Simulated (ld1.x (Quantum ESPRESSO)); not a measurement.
## Cutoff test, tantalum, RRKJ

| Item | Value |
| --- | --- |
| Element | Ta |
| Generator | ld1.x (Quantum ESPRESSO) 7.5 |
| Type | norm-conserving RRKJ (Kleinman–Bylander form) |
| Functional | PBE |
| Relativity | scalar-relativistic |
| Frozen core | [Kr] 4d10 4f14 |
| Valence charge | 13 |
| Reference configuration | 5s2 5p6 5d3 6s2 6p0 |
| Partial waves | 5s (bound): rc 1.95 bohr; 5d (bound): rc 2.70 bohr; 5p (bound): rc 1.30 bohr |
| Local potential | the p channel |
| Core correction | a·sin(br)/r model core, default radius (core density twice the valence density) |
| rho0 | 0.005 |

Occupied shells without a wave of their own: 6s. They enter only through the test configuration that unscreens the potential, and ld1.x also counts them in the model core charge.

The pseudo-atom Hamiltonian at the reference potential is diagonalised in spherical Bessel functions j_l(qr) that vanish at 20 bohr, with q² up to the cutoff. All-electron valence levels (Ry): 5s -5.3656, 6s -0.4000, 5d -0.2639, 5p -2.8957, 6p -0.1022.

**Question.** How do the lowest levels (Ry) of each channel move with the cutoff, and are there ghosts?

**Answer.**

```
cutoff (Ry)     s #1     s #2     d #1    d #2     p #1     p #2    f #1  Σ f·Δε (mRy)
          8  -4.5762  -0.3533  -0.0953  0.0635  -2.3824  -0.0700  0.1066        5280.5
         15  -4.7294  -0.3590  -0.2418  0.0575  -2.7645  -0.0959  0.1065        2230.7
         25  -5.1680  -0.3889  -0.2639  0.0569  -2.7854  -0.0971  0.1065        1101.8
         40  -5.3609  -0.4098  -0.2639  0.0569  -2.8662  -0.1011  0.1065         189.1
         55  -5.3655  -0.4106  -0.2639  0.0569  -2.8908  -0.1027  0.1065          30.8
         80  -5.3656  -0.4108  -0.2639  0.0569  -2.8926  -0.1029  0.1065          19.3
        110  -5.3656  -0.4110  -0.2639  0.0569  -2.8955  -0.1030  0.1065           2.0
        160  -5.3656  -0.4110  -0.2639  0.0569  -2.8957  -0.1030  0.1065           0.5
        400  -5.3656  -0.4110  -0.2639  0.0569  -2.8958  -0.1030  0.1065           0.0
```

Result: no extra level below or beside the all-electron valence levels (s, d, p, f tested); 10 mRy is reached at 100 Ry and 1 mRy at 120 Ry.

ld1.x takes every shell without a wave as core, so the model core holds the 6s electrons as well and exchange and correlation see them twice. This cancels in the reference configuration, but the file is broken for other ones, and its errors say nothing about a proper core correction. Its largest configuration-test error is -1515 meV.

Timing: the run behind this needed 3.2 s of wall time on one thread (processor not recorded).
